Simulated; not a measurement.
Reactions of Cl2FH3OSi2, SMILES `O[SiH2][Si](F)(Cl)Cl`.

Isolated molecules relaxed with PBE0-D4/def2-TZVP; ΔE leaves out vibrations. CBS: MP2 limit from def2 TZ/QZ plus the TZ coupled-cluster correction, frozen cores. This one scheme is used for every species. DFT in def2-TZVPP. def2 core potentials past Kr. For Ge, I outer-core shells are correlated without core-valence functions, which leaves a few kJ/mol of doubt a bond. Scalar relativity is left out up to krypton. Each species was taken in one conformer, which may not be the lowest.

```
                                                                               reaction  CCSD(T)/CBS(def2) (kJ/mol)
               `O[SiH2][Si](F)(Cl)Cl` + `[SiH3]CS` → `O[SiH2]SC[SiH3]` + `F[SiH](Cl)Cl`                         -76
                                      `O[SiH2][Si](F)(Cl)Cl` → `O[Si@H](Cl)[Si@H](F)Cl`                           ?
                              `O[SiH2][Si](F)(Cl)Cl` + H₂O → `O[Si](F)(Cl)Cl` + silanol                        -117
                      `O[SiH2][Si](F)(Cl)Cl` + `N=C=O` → `O=C=N[Si](F)(Cl)Cl` + silanol                        -106
`O[SiH2][Si](F)(Cl)Cl` + `C[SiH](F)[GeH3]` → `F[Si](Cl)(Cl)[GeH3]` + `C[SiH](F)[SiH2]O`                           3
                              `O[SiH2][Si](F)(Cl)Cl` + HI → `O[SiH2]I` + `F[SiH](Cl)Cl`                        -107
                                       `O[SiH2][Si](F)(Cl)Cl` → `Cl[Si]Cl` + `O[SiH2]F`                           ?
                              `O[SiH2][Si](F)(Cl)Cl` + H₂ → `F[Si]([SiH3])(Cl)Cl` + H₂O                          54
                                 `O[SiH2][Si](F)(Cl)Cl` + H₂ → `F[SiH](Cl)Cl` + silanol                           ?
      `O[SiH2][Si](F)(Cl)Cl` + `C[S][AlH][Cl]` → `CS[Si](F)(Cl)Cl` + `O[SiH2][AlH][Cl]`                          45
```

Fill in the missing values. (Estimate.)

The program gave: `O[SiH2][Si](F)(Cl)Cl` → `O[Si@H](Cl)[Si@H](F)Cl`: -3.7 kJ/mol; `O[SiH2][Si](F)(Cl)Cl` → `Cl[Si]Cl` + `O[SiH2]F`: +122.5 kJ/mol; `O[SiH2][Si](F)(Cl)Cl` + H₂ → `F[SiH](Cl)Cl` + silanol: -29.0 kJ/mol.

Largest T1 diagnostic: 0.018, for `N=C=O`.

Wall-clock times of runs on species here (2 to 13 atoms): PBE0-D4/def2-TZVPP single point (22 runs), 0.05 to 14 s each; PBE0-D4/def2-TZVP relaxation (22 runs), 0.15 s to 1.9 min each; CCSD(T)/def2-TZVPP single point (22 runs), 0.1 s to 7.3 min each; PBE0-D4/def2-TZVP vibrational analysis (20 runs), 0.15 s to 11 min each. They ran on 2 to 4 threads of various AMD EPYC, Arm Neoverse and Intel Xeon processors (where recorded). Some hosts were shared with other jobs. The program was a development build.
